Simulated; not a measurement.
The numbers below are computed, except where a source is named.
The tellurium ion Te4+, 48 electrons, occupied as [Kr] 4d10 5s2.

Level of theory: scalar-relativistic Kohn-Sham, PW91, spin-polarised, spherical densities, finite nucleus; Fermi nuclear charge, rms radius 4.7423 fm (a radial shooting solver on a logarithmic mesh with Libxc functionals).

Energy parts (eV):
total: -184816.393
kinetic: 193633.770
electron-nucleus: -444954.424
Hartree: 71272.547
exchange-correlation: -4768.286

Orbitals (lengths in bohr, moments of r in powers of bohr; r(90%) holds 90 % of the orbital's charge):
orbital	occ.	eigenvalue (eV)	<r>	<1/r>	r(90%)
1s	2	-31675.05	0.02781	55.57	0.0500
2s	2	-4894.702	0.1198	12.72	0.185
2p	6	-4399.013	0.1047	12.19	0.170
3s	2	-1009.038	0.3221	4.545	0.473
3p	6	-847.8687	0.3202	4.323	0.481
3d	10	-604.0141	0.2967	4.089	0.466
4s	2	-207.7236	0.7638	1.824	1.10
4p	6	-157.7056	0.8194	1.667	1.20
4d	10	-84.6689	0.9597	1.381	1.46
5s	2	-53.3697	1.867	0.6996	2.67

The highest occupied level is 5s at -53.370 eV. For comparison, the ionisation energy in NIST's Atomic Spectra Database is 59 eV (measured). In exact Kohn-Sham theory the highest level is minus the ionisation energy, but local and semilocal functionals leave it too shallow, through self-interaction and a potential that decays too fast; potentials with the right tail come closer.

The run behind this took 0.24 s of wall time on one thread (processor not recorded).
